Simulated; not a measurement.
Reaction (ligand exchange at a B–C bond): `B/C=C/B` + `NC[TeH]` → `BNC[TeH]` + `BC=C`

Computed with an electronic-structure code on PBE0-D4/def2-TZVP structures; ΔE is electronic, products minus reactants. CBS: MP2 limit from def2 TZ/QZ plus the TZ coupled-cluster correction, frozen cores. DFT in def2-TZVPP. def2 core potentials past Kr. For Te outer-core shells are correlated without core-valence functions, which leaves a few kJ/mol of doubt a bond. Each species was taken in one conformer, which may not be the lowest.

```csv
level,ΔE (kJ/mol)
PBE0,-149.2
CCSD/def2-TZVPP,-149.2
```

What does CCSD(T)/CBS give? (Best estimate.)

The calculation gave: -149.2 kJ/mol. The listed levels differ from it by 0.0, 0.0 kJ/mol.

Largest T1 diagnostic among the species: 0.012.

In def2-TZVPP, CCSD(T) changes the Hartree–Fock value by −12.6 kJ/mol (the triples alone add −2.3 kJ/mol) and MP2 changes it by −14.0 kJ/mol.

CCSD(T)/CBS has its own doubt, a few kJ/mol and more with outer-core shells, so smaller differences from it don't rank the levels.

Wall times of runs on species here (8 to 10 atoms): PBE0-D4/def2-TZVPP single point (4 runs), 2 to 2.6 s each on 2 to 4 threads; PBE0-D4/def2-TZVP vibrational analysis (3 runs), 58 s to 2 min each on 2 threads. The processor was Arm Neoverse V1 (where recorded). Some hosts were shared with other jobs. The program was a development build.
